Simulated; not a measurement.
Results of a calculation; reference values are marked as such.
Task: Rf II, 103 electrons, occupied as [Rn] 5f14 6d1 7s2 (the NIST ground configuration). Code: a radial shooting solver on a logarithmic mesh with Libxc functionals. Model: Dirac Kohn-Sham, PBEsol, spin-unpolarised, spherical densities, point nucleus; open shells fill j = l - 1/2 first. Some entries of the table are withheld. Estimate them.

orbital,occ.,eigenvalue (eV),r(max) (bohr)
1s1/2,2,-157744.2,0.006310
2s1/2,2,-30952.90,0.03964
2p1/2,2,-29932.36,0.02710
2p3/2,4,-22725.58,0.03778
3s1/2,2,-8110.738,0.1131
3p1/2,2,-7652.922,0.1038
3p3/2,4,-5939.540,0.1247
3d3/2,4,-5262.966,(1)
3d5/2,6,-4945.665,(2)
4s1/2,2,-2215.222,0.2505
4p1/2,2,-2003.086,(3)
4p3/2,4,-1529.721,(4)
4d3/2,4,-1208.496,0.2709
4d5/2,6,-1126.874,0.2814
4f5/2,6,-703.5556,0.2329
4f7/2,8,-680.3613,0.2374
5s1/2,2,-530.8577,0.5054
5p1/2,2,-441.6576,0.5143
5p3/2,4,-314.5238,0.5906
5d3/2,4,-187.4936,0.6197
5d5/2,6,-169.0006,0.6429
6s1/2,2,-85.2639,1.047
6p1/2,2,-57.6808,(5)
6p3/2,4,-37.0757,(6)
5f5/2,6,(7),0.7357
5f7/2,8,(8),0.7515
7s1/2,2,(9),2.651
6d3/2,1,-9.9734,1.818
6d5/2,0,-8.8703,1.947

Result: 
(1) 3d3/2 r(max) (bohr): 0.09488
(2) 3d5/2 r(max) (bohr): 0.1002
(3) 4p1/2 r(max) (bohr): 0.2456
(4) 4p3/2 r(max) (bohr): 0.2846
(5) 6p1/2 r(max) (bohr): 1.125
(6) 6p3/2 r(max) (bohr): 1.343
(7) 5f5/2 eigenvalue (eV): -26.8704
(8) 5f7/2 eigenvalue (eV): -23.8855
(9) 7s1/2 eigenvalue (eV): -12.4590

Run time: the calculation behind this took 0.33 s of wall time on one thread (processor not recorded).
